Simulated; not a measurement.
Saddle point of C$_{2}$H$_{7}$BO, singlet (C₂H₇BO ([CH3][BH][O][CH3]) → C₂H₅BO ([CH3][B]1[CH2][O]1) + H₂; bonds formed: B1–C4, H2–H5; bonds broken: B1–H2, C4–H5), PBE0-D4/def2-TZVP structure:

```
atom    x (Å)    y (Å)    z (Å)
  B1  -0.2810   0.1235  -0.2751
  H2  -0.2439   0.2018  -1.5970
  O3  -0.7631   1.3538   0.2552
  C4   0.6291   1.2911   0.3493
  H5   0.6059   0.4349  -1.1676
  C6  -0.4954  -1.3518   0.2198
  H7   1.1628   2.0839  -0.1755
  H8   1.0393   1.0354   1.3255
  H9   0.2123  -2.0503  -0.2352
 H10  -1.5023  -1.7145  -0.0029
 H11  -0.3639  -1.4080   1.3038
```

Energies are electronic, without zero-point energy. Barriers and step energies count from the start structure reached by relaxing down the imaginary mode; all methods use the PBE0-D4 structures, on which another method's saddle can fall below an end. Program: an electronic-structure code. Basis: def2-TZVPP, with def2-QZVPP for the basis limit. Cores are frozen in the correlated methods. B3LYP uses VWN-RPA correlation. Extrapolation: Hartree–Fock as exp(−7.88 √X), correlation as X^−2.97.

```tsv
method	barrier (kcal/mol)	step energy (kcal/mol)
SPW92	49.55	43.02
PBE-D4	54.31	37.67
BLYP-D4	62.28	38.09
r2SCAN-D4	?	39.71
B97M-V	60.67	39.42
PBE0-D4	59.18	41.24
B3LYP-D4	65.62	41.24
r2SCAN0-D4	62.03	42.33
BHLYP-D4	72.29	45.58
CAM-B3LYP-D4	67.29	43.10
wB97X-V	64.89	41.44
wB97M-V	64.02	40.62
B2PLYP	66.18	41.02
PBE-QIDH	?	42.60
RPA on PBE	65.43	39.82
HF	86.21	48.04
MP2	?	39.81
CCSD	68.65	42.61
CCSD(T)	65.48	41.10
```

**Question.** Fill in the withheld barriers. (Judge from chemistry; the value comes from the calculation.)

**Answer.** The calculation gives: MP2 62.63; PBE-QIDH 62.93; r2SCAN-D4 58.65 kcal/mol. Each is the energy of the saddle less that of the start structure, by the same method.

For comparison, the barrier by CCSD(T) at an estimated basis limit (MP2 extrapolated from triple and quadruple zeta, plus CCSD(T) − MP2 in triple zeta) is 65.38 kcal/mol.

T1 diagnostic: at most 0.015.

Labels in which every atom is bracketed show which atoms are joined, not bond orders.

For scale, one of the runs: CCSD(T)/def2-TZVPP, 222 basis functions, launched by `dft run in.yaml --threads 4 --pin off --events-out ev --progress --plain --max-ram 9574MiB`. Time: 88 s of wall clock on 4 CPU threads of an Intel Xeon; the host was shared. Peak host memory: 3.7 GiB.
